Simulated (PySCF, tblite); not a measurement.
A complex of CH(=O)SH and hydrogen selenide

A gas-phase complex of CH(=O)SH and hydrogen selenide; neutral, singlet. The structure comes from a short search (6 tight-binding starts) and was optimised by PBE0-D3(BJ)/def2-SVPD; another way of binding may lie lower.

This structure isn't a minimum: the optimisation stopped short of the minimum along a soft mode, which is imaginary here (71i cm⁻¹ by PBE0-D3(BJ)/def2-SVPD), and forces of up to 0.015 eV/Å are left. All values below rest on it.

```
part               name  SMILES  atoms  charge  multiplicity
   1           CH(=O)SH    O=CS    1–5       0             1
   2  hydrogen selenide  [SeH2]    6–8       0             1
```

```xyz
8

O    -1.335   -0.482   -0.624
C    -0.746   -0.186    0.379
S     1.010   -0.113    0.576
H    -1.261    0.082    1.329
H     1.293   -0.483   -0.710
Se    1.082   -1.220   -3.208
H     0.175   -2.174   -2.553
H     0.065   -0.164   -3.108
```
(Å; atoms numbered from 1)

```csv
contact,kind (by geometry),distance (Å),angle (°)
H5···Se6,hydrogen bond,2.614,163
```

Interaction energies are complex less parts, with the parts frozen as they stand in it; counterpoise-corrected, in kcal/mol (PySCF).

Give the interaction energy at each level run.


| level | interaction | superposition error removed |
| --- | --- | --- |
| wB97M-D3(BJ)/def2-TZVPD | -3.06 | -0.16 |
| PBE0-D3(BJ)/def2-TZVPD | -4.08 | -0.14 |

What holds them together? Decompose the wB97M-D3(BJ)/def2-TZVPD energy: frozen parts, their antisymmetrised product, then relaxation.

electrostatic -6.4, Pauli repulsion +8.3, orbital relaxation -3.5, dispersion correction -1.7 kcal/mol, which sum to the value before the counterpoise correction; the Pauli term holds the exchange-correlation of the frozen density too. Of the attraction, 55 % is electrostatic, 30 % is orbital relaxation, 15 % is dispersion correction.

The parts were also relaxed and run alone, at the levels used for the complex: shieldings by PBE0/pcSseg-2; core levels by delta-SCF with SCAN, pcX-2 on the ionised atom and pcseg-1 elsewhere, spin-free X2C (2p3/2 is the spin-free 2p value less a third of a first-order spin-orbit splitting).

Values alone: S3–H5 bond (Å): 1.353; shielding of H5 (ppm): 26.31; shielding of Se6 (ppm): 2111.9; shielding of S3 (ppm): 339.5; O1 1s core level (eV): 538.40; C2 1s core level (eV): 294.41; S3 2p3/2 core level (eV): 170.45.

What does binding change?


| property | alone | in the complex | change |
| --- | --- | --- | --- |
| S3–H5 bond (Å) | 1.353 | 1.367 | +0.014 |
| shielding of H5 (ppm) | 26.31 | 22.72 | -3.59 |
| shielding of Se6 (ppm) | 2111.9 | 2023.5 | -88.4 |
| shielding of S3 (ppm) | 339.5 | 338.2 | -1.3 |
| O1 1s core level (eV) | 538.40 | 538.13 | -0.27 |
| C2 1s core level (eV) | 294.41 | 294.11 | -0.30 |
| S3 2p3/2 core level (eV) | 170.45 | 169.79 | -0.66 |

The core-hole state of C2 is spin-contaminated (⟨S²⟩ 0.79 against 0.75 for a pure doublet), so that value and differences from it are less sure.

Shieldings and excitations lack spin-orbit coupling, which matters at and next to atoms heavier than Zn.

The 5 runs behind this took 12 min in all, one thread each of Arm Neoverse V1 on a shared host, launched as `OMP_NUM_THREADS=1 python cluster_run.py task.json out`.
